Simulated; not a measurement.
Starting geometry of a relaxation: [trisilylamine]+ (intended: bonds 9 H–Si, 3 N–Si), reference geometry (rough parent molecule geometry).

```xyz
13

Si     0.2905     1.6501     0.4656
N      0.0274     0.0359    -0.1418
Si    -1.6023    -0.5086    -0.4450
Si     1.3158    -1.1363    -0.0412
H     -0.6715     2.5291    -0.1953
H      0.0998     1.6986     1.9187
H      1.6611     2.0273     0.1276
H     -2.3451     0.6204    -1.0005
H     -1.5256    -1.6070    -1.4055
H     -2.2382    -0.9678     0.7939
H      1.3662    -1.7434     1.2926
H      1.0545    -2.1619    -1.0486
H      2.5675    -0.4364    -0.3205
```
Charge +1, spin multiplicity 2.

The numbers are results of PBE/def2-TZVP, unrestricted, not measurements.

After 7 energy evaluations the energy has fallen by 35.72 kJ/mol and the intended bonds are there. The end point (C3v): saddle of order 3, 151i, 69i, 69i cm⁻¹. The lowest imaginary mode twists the three SiH3 groups about their N–Si bonds and moves all nine H atoms by similar amounts. The symmetry of the start probably held the run here.
Pushed off the saddle, the structure relaxes by a further 8.35 kJ/mol and now the bonds are those of the previous point (now against before: another conformation, H–Si–N–Si torsions 0/58° against 31°). The end point (C3h): minimum.

Final geometry:
```xyz
13

Si     0.2934     1.7154     0.4900
N      0.0000    -0.0002     0.0005
Si    -1.6648    -0.5376    -0.4566
Si     1.3714    -1.1779    -0.0333
H     -1.0064     2.4283     0.4192
H      0.8704     1.6157     1.8661
H      1.3225     2.2076    -0.4771
H     -2.0448     0.3558    -1.5942
H     -1.5888    -1.9780    -0.8058
H     -2.4966    -0.2359     0.7490
H      0.9481    -2.2683     0.8984
H      1.4008    -1.6740    -1.4439
H      2.5948    -0.4507     0.3874
```

At the end point <S²> = 0.75. Bonds are judged by distance (1.2 times the sum of covalent radii, 1.32 for bridging hydrogen, 1.5 where pieces are held stiffly; atoms across a flat four-ring of two O, N, S or halogen bridges, and doubly bridged s-block atoms, are not joined).
